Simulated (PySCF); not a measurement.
PySCF was given this input:
```python
from pyscf import gto, scf

mol = gto.M(
    atom='''
C     1.21296475   -0.43505659    1.05745699
C     0.49340484    0.73006851    0.40560672
N    -0.22912828    0.30572748   -0.83364535
C    -1.42679703   -0.52369353   -0.58580884
H     1.90138003   -0.91149101    0.36319589
H     1.79585188   -0.06458150    1.89576360
H     0.52350240   -1.17871165    1.44533444
H     1.21504360    1.49985744    0.12601840
H    -0.23433377    1.16776361    1.09065133
H     0.42852521   -0.22443572   -1.42056931
H    -0.51217892    1.14132391   -1.35893829
H    -2.12795182    0.01940297    0.04481675
H    -1.91645003   -0.76834228   -1.52611082
H    -1.14692605   -1.44878838   -0.08817373
''',
    basis='sto-3g',
    charge=1,
    verbose=3,
)

mf = scf.RHF(mol)
mf.kernel()
```

**Question.** What does this run give for the HOMO-LUMO gap, HOMO energy?

**Answer.** 
```yaml
HOMO-LUMO gap: 25.75 eV
HOMO energy: -18.25 eV
```
